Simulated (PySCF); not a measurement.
# How the electrostatic solvation energy scales with the dielectric constant

System: H6SeSi2 (SMILES [SiH3][Se][SiH3]), singlet, at a GFN2-xTB geometry. Level: PBE/6-31G (PySCF). Sums are taken with unrounded values, so a last digit can differ.

IEF-PCM at a fixed geometry gives E(solvent) - E(gas) = -2.30 kcal/mol in water (ε = 78.3553). Other solvents: dichloromethane (ε = 8.93), tetrahydrofuran (ε = 7.4257), chloroform (ε = 4.7113).

**Question.** Estimate the other solvents by scaling with f(ε) = (ε - 1)/(2ε + 1) (Onsager, for a dipole).

**Answer.** f = 0.4905 for water; each estimate is -2.30 × f(ε)/0.4905.
| solvent | f(ε) | estimate (kcal/mol) | IEF-PCM run (kcal/mol) |
|---|---|---|---|
| dichloromethane | 0.4205 | -1.98 | -1.92 |
| tetrahydrofuran | 0.4054 | -1.90 | -1.84 |
| chloroform | 0.3561 | -1.67 | -1.59 |
The scaling leaves out higher multipoles, the cavity's shape and the solute's polarisation. Cavity and dispersion terms are in neither column.
